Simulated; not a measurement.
Isolated molecules relaxed with PBE0-D4/def2-TZVP; ΔE leaves out vibrations. CCSD(T)/CBS adds triple-zeta CCSD(T) − MP2 to the extrapolated MP2 energy (def2 sets, frozen cores). Elements past krypton have def2 core potentials. For Br, Sn outer-core shells are correlated without core-valence functions, which leaves a few kJ/mol of doubt a bond. Scalar relativity is left out up to krypton. One conformer a species, not always the lowest.

`[F][Sn]([F])([Cl])[Br]` + `C[SiH](O)F` → `[OH][Sn]([F])([Cl])[Br]` + `C[SiH](F)F`  (redistribution)

```
                  species  SCS-MP2/def2-TZVPP energy (Eh)
 `[F][Sn]([F])([Cl])[Br]`                     -3445.60760
             `C[SiH](O)F`                      -505.04684
`[OH][Sn]([F])([Cl])[Br]`                     -3421.59159
             `C[SiH](F)F`                      -529.07300
```

**Question.** Work out ΔE.

**Answer.** ΔE = (-3421.59159) + (-529.07300) − (-3445.60760) − (-505.04684) = -0.01015 Eh = -6.4 kcal/mol. CCSD(T)/CBS gives -5.8 kcal/mol.

Largest T1 diagnostic among the species: 0.012.

At CCSD(T), def2-SVP lies +1.7 kcal/mol from the extrapolated value and def2-TZVPP −0.4 kcal/mol. In def2-TZVPP, CCSD(T) changes the Hartree–Fock value by −1.0 kcal/mol (the triples alone add −0.1 kcal/mol) and MP2 changes it by −1.5 kcal/mol.

Wall times of runs on species here (5 to 9 atoms): PBE0-D4/def2-TZVPP single point (4 runs), 2.5 to 3.9 s each; PBE0-D4/def2-TZVP vibrational analysis (4 runs), 98 s to 2.1 min each. They ran on 2 to 4 threads of AMD EPYC 7R13 or Arm Neoverse V2 (where recorded). Some hosts were shared, so the times are rough. The program was a development build.
